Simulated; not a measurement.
A set of 12 reactions (hydrolysis), with CCSD(T)/CBS values in kJ/mol:

| reaction | ΔE |
| --- | --- |
| `N=C(O)C[SiH2]Cl` + H₂O → `N=C(O)O` + `C[SiH2]Cl` | 12.6 |
| `[OH][GaH][CH2][SiH3]` + H₂O → `[OH][GaH][OH]` + `C[SiH3]` | -57.6 |
| `[NH2][Hf]([F])([Cl])[Cl]` + H₂O → `[NH2][Hf]([OH])([F])[Cl]` + HCl | 30.2 |
| `Cl[C@H](Br)[C@H](Cl)Br` + H₂O → `OC(Cl)Br` + `ClCBr` | 32.8 |
| `[F][Al]([Cl])[Br]` + H₂O → `[OH][Al]([F])[Cl]` + HBr | 23.7 |
| `CC(O)(S)S` + H₂O → `CC(O)(O)S` + H₂S | 1.2 |
| `C[N](C)[Ta]([OH])([OH])([OH])[OH]` + H₂O → `[OH][Ta]([OH])([OH])([OH])[OH]` + `CNC` | -28.3 |
| `CNC(C)=N` + H₂O → `CC(=N)O` + CH₃NH₂ | 20.2 |
| `C=CC(F)F` + H₂O → `OC(F)F` + `C=C` | 1.9 |
| `NB[Se][SiH3]` + H₂O → `NBO` + `[SiH3][SeH]` | -50.2 |
| `[SiH3]CBS` + H₂O → `OBS` + `C[SiH3]` | -98.6 |
| `[SiH3][SiH2]BCl` + H₂O → `O[SiH2][SiH3]` + `BCl` | -83.9 |

Isolated molecules relaxed with PBE0-D4/def2-TZVP; ΔE leaves out vibrations. CCSD(T)/CBS is the MP2 limit (def2-TZVPP, def2-QZVPP) plus CCSD(T) − MP2 in def2-TZVPP, frozen cores. This one scheme is used for every species. Functionals use def2-TZVPP. B3LYP here is the variant with VWN-RPA as its local correlation; programs differ in this. Elements past krypton have def2 core potentials. For Br, Ga, Hf, Se, Ta outer-core shells are correlated without core-valence functions, which leaves a few kJ/mol of doubt a bond. Scalar relativity is left out up to krypton. One conformer a species, not always the lowest.

Q: Give the mean, mean absolute and largest difference (level minus CCSD(T)/CBS, kJ/mol) for: PBE-D4, r2SCAN-D4, B3LYP-D4, ωB97X-V, ωB97M-V, r2SCAN, PBE0, HF/def2-TZVPP, MP2/def2-TZVPP, CCSD/def2-TZVPP, CCSD(T)/def2-TZVPP, HF/def2-QZVPP, MP2/def2-QZVPP, MP2/CBS(def2). (An estimate is asked.)

A: The calculation gave: 
| level | mean | mean absolute | largest |
| --- | --- | --- | --- |
| PBE-D4 | -4.3 | 7.1 | -25.1 |
| r2SCAN-D4 | -9.5 | 9.7 | -27.0 |
| B3LYP-D4 | -9.2 | 9.2 | -23.8 |
| ωB97X-V | -10.6 | 10.6 | -20.2 |
| ωB97M-V | -8.9 | 8.9 | -16.3 |
| r2SCAN | -11.0 | 11.0 | -29.8 |
| PBE0 | -9.0 | 10.3 | -30.1 |
| HF/def2-TZVPP | -24.1 | 24.1 | -43.3 |
| MP2/def2-TZVPP | -0.4 | 3.6 | 7.5 |
| CCSD/def2-TZVPP | -7.7 | 7.7 | -13.0 |
| CCSD(T)/def2-TZVPP | -5.0 | 5.1 | -9.0 |
| HF/def2-QZVPP | -24.0 | 24.0 | -43.3 |
| MP2/def2-QZVPP | 2.5 | 4.1 | 11.8 |
| MP2/CBS(def2) | 4.6 | 5.4 | 15.0 |

The largest T1 diagnostic in the set is 0.018, for `[OH][Ta]([OH])([OH])([OH])[OH]` (customary mark 0.02).

CCSD(T)/CBS is a level of theory with its own doubt, and the functionals carry their triple-zeta basis error, so these figures describe this set and don't rank the functionals.

Wall times of runs on species here (2 to 18 atoms): PBE-D4/def2-TZVPP single point (36 runs), 0.2 to 6.5 s each on 2 to 4 threads, plus one NVIDIA H100 GPU for 3 of the runs; B97M-V/def2-TZVPP single point (31 runs), 0.55 to 21 s each on 2 to 4 threads, plus one NVIDIA H100 GPU for 2 of the runs; CCSD(T)/def2-QZVPP single point (8 runs), 0.95 to 8 s each on 2 threads, plus one NVIDIA H100 GPU for 3 of the runs; PBE0-D4/def2-TZVP vibrational analysis (30 runs), 0.8 s to 3.5 min each on 2 to 4 threads, plus one NVIDIA H100 GPU for 2 of the runs. They ran on various AMD EPYC, Arm Neoverse and Intel Xeon processors (where recorded). Some hosts and some GPUs were shared, and the program was a development build.
